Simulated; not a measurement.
Reactions of `C[S][Sn][SH]`.

Calculated with an electronic-structure code (gas phase, PBE0-D4/def2-TZVP geometries, no zero-point term in ΔE). CBS: MP2 limit from def2 TZ/QZ plus the TZ coupled-cluster correction, frozen cores. Elements past krypton have def2 core potentials. For Sn outer-core shells are correlated without core-valence functions, which leaves a few kJ/mol of doubt a bond. Each species was taken in one conformer, which may not be the lowest.

**Question.** Order these by ΔE at CCSD(T)/CBS, lowest first. (An estimate is asked.)
A. `C[S][Sn][SH]` + `OC1(F)C=C1` → `COC1(F)C=C1` + `[SH][Sn][SH]`
B. `C[S][Sn][SH]` + `CCN` → `[CH3][Sn][SH]` + `CSCN`
C. `C[S][Sn][SH]` + `O[SiH2][SiH](F)Cl` → `C[S][Sn][F]` + `O[SiH2][SiH](S)Cl`

**Answer.** A (+32.6 kJ/mol), C (+69.0 kJ/mol), B (+121.2 kJ/mol).

Largest T1 diagnostic: 0.016, for `C[S][Sn][F]`.

Wall times of runs on species here: PBE0-D4/def2-TZVP vibrational analysis (5 runs), 47 s to 3.2 min each. They ran on 2 threads of Arm Neoverse V1 or Arm Neoverse V2 (where recorded). Some shared hosts; development build.
